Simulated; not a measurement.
`BC(F)Cl` + `BO` → `BC(Cl)BO` + H–F  (formal exchange of groups at a C–F bond)

Isolated molecules relaxed with PBE0-D4/def2-TZVP; ΔE leaves out vibrations. CBS: MP2 limit from def2 TZ/QZ plus the TZ coupled-cluster correction, frozen cores. This one scheme is used for every species. Functionals use def2-TZVPP. B3LYP here is the variant with VWN-RPA as its local correlation; programs differ in this. One conformer a species, not always the lowest. Close contacts that the SMILES don't draw, and that count in the energies: Cl···B 2.15 Å in `BC(F)Cl`.

| level | ΔE (kcal/mol) |
| --- | --- |
| B3LYP-D4 | -23.4 |
| MP2/def2-TZVPP | -27.6 |
| HF/def2-QZVPP | -24.3 |
| CCSD/CBS(def2) | -27.9 |

Question: What does CCSD(T)/CBS give? (An estimate is asked.)

Answer: the program gave: -27.3 kcal/mol. The listed levels differ from it by 3.9, -0.3, 3.0, -0.6 kcal/mol.

Largest T1 diagnostic among the species: 0.014.

The D4 term adds −2.0 kcal/mol with B3LYP and −1.1 kcal/mol with PBE0; it sums over pairs of atoms, weighted by their polarisabilities, and B3LYP, whose exchange is more repulsive, gets the larger term. In def2-TZVPP, CCSD(T) changes the Hartree–Fock value by −1.4 kcal/mol (the triples alone add +0.5 kcal/mol) and MP2 changes it by −3.4 kcal/mol. From PBE to PBE0 (25 % exact exchange), in def2-TZVPP and without D4, ΔE moves by −2.6 kcal/mol.

CCSD(T)/CBS has its own doubt, a few kJ/mol and more with outer-core shells, so smaller differences from it don't rank the levels.

Wall-clock times of runs on species here (2 to 10 atoms): PBE0-D4/def2-TZVPP single point (4 runs), 0.15 to 2.3 s each; CCSD(T)/def2-TZVPP single point (4 runs), 0.25 to 56 s each. They ran on 2 to 4 threads of Arm Neoverse V1 or Intel Xeon Platinum 8488C (where recorded). Some hosts were shared with other jobs. The program was a development build.
